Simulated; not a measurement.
Results at the PBE0-D4/def2-TZVP geometry: LUMO energy (PBE0/def2-TZVPP) 0.31 eV; HOMO energy (PBE/def2-TZVPP) -6.90 eV; size of the dipole moment (ωB97M-V/def2-TZVPP) 1.43 D.

Each molecule was computed in one conformer, which needn't be the lowest.

Which molecule gave them?
A. `C[N]([GeH2][GaH2])[GeH]([OH])[SnH3]`
B. `CC([SiH3])CCl`
C. `BCCBO`
D. `CC(C)[SiH2]Cl`

B. The others give `BCCBO`: -1.31, -6.73, 1.38; `CC(C)[SiH2]Cl`: 0.38, -6.93, 1.89; `C[N]([GeH2][GaH2])[GeH]([OH])[SnH3]`: -1.06, -5.38, 3.77.

Wall-clock time of a run on species here: PBE0-D4/def2-TZVP vibrational analysis, 3.6 min. It ran on 4 threads of AMD EPYC 7B13. Shared host; development build.
